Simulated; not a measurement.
System: C2H10O2Si2, net charge 0, singlet state. 
Structure (B3LYP-D3(BJ)/def2-TZVP minimum search):
```xyz
16

C     -1.5280    -1.3501    -0.6206
Si    -0.7512     0.1878     0.0717
C     -1.5494     0.7807     1.6450
O     -0.8685     1.3178    -1.1296
O      0.8315    -0.0915     0.4298
Si     2.2770    -0.5030    -0.2155
H     -2.5808    -1.1845    -0.8570
H     -1.0232    -1.6580    -1.5385
H     -1.4649    -2.1740     0.0931
H     -2.6086     0.9967     1.4916
H     -1.4663     0.0259     2.4298
H     -1.0676     1.6902     2.0118
H     -0.5665     2.2110    -0.9487
H      2.1143    -1.5671    -1.2355
H      2.9120     0.6755    -0.8514
H      3.1514    -0.9984     0.8702
```

Dipole moments at this geometry, in debye (magnitudes).

```tsv
level	program	dipole (D)
BLYP/def2-TZVPD	unnamed code	0.97
revPBE/def2-TZVPD	unnamed code	1.00
B97M-V/def2-TZVPD	unnamed code	1.10
PBE0/def2-TZVPD	unnamed code	0.98
BHLYP/def2-TZVPD	unnamed code	0.96
r2SCAN0/def2-TZVPD	unnamed code	0.99
HSE06/def2-TZVPD	unnamed code	0.98
LC-wPBE/def2-TZVPD	unnamed code	0.98
wB97M-V/def2-TZVPD	unnamed code	(withheld)
CCSD(T)/aug-cc-pV(D+d)Z	unnamed code	(withheld)
```

Task: Some entries are withheld; supply them.

Result: 
- wB97M-V/def2-TZVPD, dipole (D): 0.98
- CCSD(T)/aug-cc-pV(D+d)Z, dipole (D): 0.95
